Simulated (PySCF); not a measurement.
PySCF input:

```python
from pyscf import gto, scf, mp, cc as ccmod

mol = gto.M(
    atom='''
    Si    0.03858894    1.07081038    0.72376411
    H    -0.40589420    2.33326445    0.05968674
    Si   -0.00464664   -0.97687689   -0.56564405
    H     0.89622569   -0.58553979   -1.66984495
    H    -1.44007183   -1.01126025   -0.91542632
    H     0.47454813   -2.05153326    0.31190368
    ''',
    basis='cc-pvdz',
    charge=1,
    spin=1,
    verbose=4,
)

mf = scf.UHF(mol)
mf.conv_tol = 1e-10
mf.max_cycle = 100
mf.kernel()
mo, _, stable, _ = mf.stability(return_status=True)
if not stable:
    mf.kernel(mf.make_rdm1(mo, mf.mo_occ))
mp2 = mp.MP2(mf, frozen=10).run()
cc = ccmod.CCSD(mf, frozen=10)
cc.max_cycle = 100
cc.kernel()
et = cc.ccsd_t()
print(f'E(CCSD(T)) = {cc.e_tot + et:.9f}')
```

### Question
Predict the final energy.

### Answer
-580.06051 Eh (CCSD(T)/cc-pVDZ).
